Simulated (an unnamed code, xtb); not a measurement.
Two conformers of CH7OSbSi

We compare X, `C[SiH2][O][SbH2]`, a singlet, with Y, `C[SiH2][O][SbH2]`, a singlet. Both are isolated molecules in the gas phase, relaxed with r2SCAN-D4/def2-SVP.

X (Å):

```xyz
11

C    -2.7476    0.9888    2.2853
O    -3.5604    0.4258   -0.4083
Sb   -3.7226   -0.1970   -2.3015
Si   -2.3274    0.1411    0.6766
H    -2.8588    2.0748    2.1390
H    -1.9542    0.8229    3.0323
H    -3.6927    0.6014    2.6975
H    -2.1592   -1.3341    0.8956
H    -1.0293    0.6663    0.1365
H    -2.0954    0.1857   -2.7551
H    -3.2176   -1.8256   -1.9975
```

Y (Å):

```xyz
11

C     0.1880   -1.8508   -0.8630
O     0.3934    0.0281    1.3894
Sb   -1.2206    1.2002    1.4863
Si    1.2006   -0.5750    0.0616
H     0.7749   -2.2750   -1.6949
H    -0.8210    2.1674    0.1055
H    -0.7294   -1.4157   -1.2908
H     2.4589   -1.2005    0.5675
H    -2.2260    0.2260    0.4650
H    -0.1048   -2.6799   -0.1988
H     1.5569    0.5418   -0.8764
```

Task: Which of the two would you expect CCSD(T)/def2-SVP + ΔMP2/def2-TZVPP electronic energies to favour?

Result: Too close to call at this level: CCSD(T)/def2-SVP + ΔMP2/def2-TZVPP gives E(Y) − E(X) = +0.32 kcal/mol.

The same difference at several levels:

```json
{"level": "r2SCAN-D4/def2-SVP", "geometry": "r2SCAN-D4/def2-SVP", "E(Y) − E(X) (kcal/mol)": "+0.40", "departure from the last row (kcal/mol)": "+0.08", "job, with rough time for the two": "optimisation, 96 s"}
{"level": "HF/def2-SVP", "geometry": "r2SCAN-D4/def2-SVP", "E(Y) − E(X) (kcal/mol)": "+0.56", "departure from the last row (kcal/mol)": "+0.25", "job, with rough time for the two": "part of the CCSD(T) run"}
{"level": "MP2/def2-SVP", "geometry": "r2SCAN-D4/def2-SVP", "E(Y) − E(X) (kcal/mol)": "+0.46", "departure from the last row (kcal/mol)": "+0.14", "job, with rough time for the two": "part of the CCSD(T) run"}
{"level": "CCSD(T)/def2-SVP", "geometry": "r2SCAN-D4/def2-SVP", "E(Y) − E(X) (kcal/mol)": "+0.43", "departure from the last row (kcal/mol)": "+0.11", "job, with rough time for the two": "single point"}
{"level": "CCSD(T)/def2-SVP + ΔMP2/def2-TZVPP", "geometry": "r2SCAN-D4/def2-SVP", "E(Y) − E(X) (kcal/mol)": "+0.32", "departure from the last row (kcal/mol)": "", "job, with rough time for the two": "single point, 40 s"}
```

The largest departure from CCSD(T)/def2-SVP + ΔMP2/def2-TZVPP is that of HF/def2-SVP, 0.25 kcal/mol. Levels run at GFN2-xTB geometries aren't shown. The last row adds to CCSD(T) the change of the MP2 difference between the two basis sets, here −0.11 kcal/mol.

With harmonic frequencies from r2SCAN-D4/def2-SVP (ideal gas, rigid rotor, one conformer each, 298.15 K, 1 atm): on the last row, ΔE + ΔZPE = +0.34 kcal/mol. A mode under 50 cm⁻¹ makes harmonic enthalpies and free energies unreliable, so none is given.

The correlated steps freeze 11 core orbitals; the filled d shell of Sb is correlated, in a basis made for valence electrons. Atoms past krypton carry core potentials in the def2 sets and no spin–orbit term is included. Run with the unnamed code; the last row on 2 threads of Arm Neoverse V1 on a shared host.
